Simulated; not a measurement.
Program: an electronic-structure code.

Input file:

```yaml
crystal:
  periodic: [false, false, false]
  atoms:
    - { symbol: Ta, position_ang: [-0.027728, 0.070559, 0.147732] }
    - { symbol: Cl, position_ang: [2.224308, 0.755517, 0.297706] }
    - { symbol: Cl, position_ang: [-0.201708, 0.280826, 2.471897] }
    - { symbol: F, position_ang: [0.436895, -0.661852, -1.53762] }
    - { symbol: Cl, position_ang: [-1.038459, 1.995088, -0.522718] }
    - { symbol: Cl, position_ang: [-1.829774, -1.425912, 0.167029] }
    - { symbol: Br, position_ang: [1.35617, -2.654945, 0.918543] }
    - { symbol: H, position_ang: [2.666097, -2.05448, 0.92253] }
basis:
  gaussian: { orbitals: def2-SVP }
hamiltonian:
  xc: pbe
neb:
  order_check: false
  images: 5
  f_tol: 0.03
  max_iterations: 8
  final_atoms:
    - { symbol: Ta, position_ang: [-0.23822828, -0.50211032, 0.25106178] }
    - { symbol: Cl, position_ang: [2.58142399, 0.4418683, 0.37811382] }
    - { symbol: Cl, position_ang: [-0.23778503, 0.13327688, 2.50254686] }
    - { symbol: F, position_ang: [0.39471002, -0.84241966, -1.50320367] }
    - { symbol: Cl, position_ang: [-0.46035326, 1.7371882, -0.37498377] }
    - { symbol: Cl, position_ang: [-2.37455559, -1.25039062, 0.04098529] }
    - { symbol: Br, position_ang: [0.95730473, -2.63825813, 0.89974776] }
  initial_path: idpp
```

Run as:

```bash
$ dft run input.yaml --threads 4 --pin off --max-ram 5120MiB --backend cpu --events-out ev --progress --plain --runs-dir out
```

What does the program answer?

The program refused the input.

```
Error: invalid value for `neb.final_atoms`: lists 7 atoms but crystal.atoms has 8 — the final endpoint must contain the same atoms in the same order
```

The PBE/def2-SVP path search behind this (8 atoms in its input) lasted 0.02 s of wall time on 4 threads of Arm Neoverse V2. The host was shared, and the program was a development build.
